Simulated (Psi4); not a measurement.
Intended: HF$_{2}$OS, charge +1, singlet, at a GFN2-xTB geometry, MP2/6-31G run with Psi4.

Psi4 was given this input:
```
memory 2 GB

molecule mol {
1 1
O 
S  1 1.522609
F  2 102.551411 1 1.598601
F  2 1.598601 1 102.551410 3 -96.999917
H  1 0.971321 2 141.527187 4 -48.499960
}

set {
  basis 6-31g
  reference rhf
}

energy('mp2')
print_variables()
```

The log (banner, timings and long lists left out):

```
   @DF-RHF iter  88:  -670.14037103299245    2.92048e-03   2.27454e-02 ADIIS/DIIS
   @DF-RHF iter  89:  -670.18652223538686   -4.61512e-02   2.12170e-02 ADIIS/DIIS
   @DF-RHF iter  90:  -670.15763189601080    2.88903e-02   2.21985e-02 ADIIS/DIIS
   @DF-RHF iter  91:  -670.75709295933586   -5.99461e-01   8.28396e-03 ADIIS/DIIS
   @DF-RHF iter  92:  -670.00255599781599    7.54537e-01   2.67572e-02 ADIIS/DIIS
   @DF-RHF iter  93:  -670.04654749925635   -4.39915e-02   2.55555e-02 ADIIS/DIIS
   @DF-RHF iter  94:  -670.17696965762673   -1.30422e-01   2.15589e-02 ADIIS/DIIS
   @DF-RHF iter  95:  -670.69289012635272   -5.15920e-01   1.28573e-02 ADIIS/DIIS
   @DF-RHF iter  96:  -670.23979941976700    4.53091e-01   1.92948e-02 ADIIS/DIIS
   @DF-RHF iter  97:  -670.22165720693192    1.81422e-02   2.00054e-02 ADIIS/DIIS
   @DF-RHF iter  98:  -670.21984996932554    1.80724e-03   2.00611e-02 ADIIS/DIIS
   @DF-RHF iter  99:  -670.22507459960661   -5.22463e-03   1.98797e-02 ADIIS/DIIS
   @DF-RHF iter 100:  -670.16781513614774    5.72595e-02   2.19065e-02 ADIIS/DIIS

PsiException: Could not converge SCF iterations in 100 iterations.

  Failed to converge.

Traceback (most recent call last):
  File "psi4", line 375, in <module>
  File "<string>", line 26, in <module>
  File "site-packages/psi4/driver/driver.py", line 533, in energy
  File "site-packages/psi4/driver/procrouting/proc.py", line 167, in select_mp2
  File "site-packages/psi4/driver/procrouting/proc.py", line 4366, in run_dfmp2
  File "site-packages/psi4/driver/procrouting/proc.py", line 2047, in scf_helper
  File "site-packages/psi4/driver/procrouting/scf_proc/scf_iterator.py", line 93, in scf_compute_energy
  File "site-packages/psi4/driver/procrouting/scf_proc/scf_iterator.py", line 86, in scf_compute_energy
  File "site-packages/psi4/driver/procrouting/scf_proc/scf_iterator.py", line 609, in scf_iterate

psi4.driver.p4util.exceptions.SCFConvergenceError: Could not converge SCF iterations in 100 iterations.

Printing out the relevant lines from the Psithon --> Python processed input file:
    H  1 0.971321 2 141.527187 4 -48.499960
    ""","mol")
    core.IO.set_default_namespace("mol")
    core.set_global_option("BASIS", "6-31g")
    core.set_global_option("REFERENCE", "rhf")
--> energy('mp2')
    print_variables()

!-------------------------------------------------------!
!                                                       !
!  Could not converge SCF iterations in 100 iterations. !
!                                                       !
!-------------------------------------------------------!
```

### Question
What went wrong, and how is it mended?

### Answer
Distance and angle are swapped in row 3. The run doesn't converge: `Could not converge SCF iterations in 100 iterations.`. Mend: distance first, then angle.
```diff
 S  1 1.522609
-F  2 102.551411 1 1.598601
+F  2 1.598601 1 102.551411
 F  2 1.598601 1 102.551410 3 -96.999917
```
The mended run converges to -671.65692 Eh.
